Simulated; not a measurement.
Computed with an electronic-structure code on PBE0-D4/def2-TZVP structures; ΔE is electronic, products minus reactants. CCSD(T)/CBS is the MP2 limit (def2-TZVPP, def2-QZVPP) plus CCSD(T) − MP2 in def2-TZVPP, frozen cores. One conformer a species, not always the lowest.

`[SiH3]C1([SiH3])[SiH2]S1` + `OC(O)N[SiH3]` → `OC([SiH3])N[SiH3]` + `OC1([SiH3])[SiH2]S1`  (redistribution)

| species | MP2/def2-QZVPP energy (Eh) |
| --- | --- |
| `[SiH3]C1([SiH3])[SiH2]S1` | -1307.72535 |
| `OC(O)N[SiH3]` | -536.27307 |
| `OC([SiH3])N[SiH3]` | -751.35106 |
| `OC1([SiH3])[SiH2]S1` | -1092.60210 |

**Question.** Work out ΔE.

**Answer.** ΔE = (-751.35106) + (-1092.60210) − (-1307.72535) − (-536.27307) = 0.04526 Eh = +118.8 kJ/mol. CCSD(T)/CBS gives +111.3 kJ/mol.

Largest T1 diagnostic among the species: 0.014.

From PBE to PBE0 (25 % exact exchange), in def2-TZVPP and without D4, ΔE moves by +14.5 kJ/mol. The D4 term adds +4.2 kJ/mol with B3LYP and +2.2 kJ/mol with PBE0; it sums over pairs of atoms, weighted by their polarisabilities, and B3LYP, whose exchange is more repulsive, gets the larger term.

B3LYP here is the variant with VWN-RPA as its local correlation; programs differ in this.

Wall-clock times of runs on species here (11 to 14 atoms): PBE0-D4/def2-TZVPP single point (4 runs), 3.4 to 7.5 s each; CCSD(T)/def2-TZVPP single point (4 runs), 4.1 to 16 min each. They ran on 4 threads of various Arm Neoverse processors. The hosts were shared with other jobs. The program was a development build.
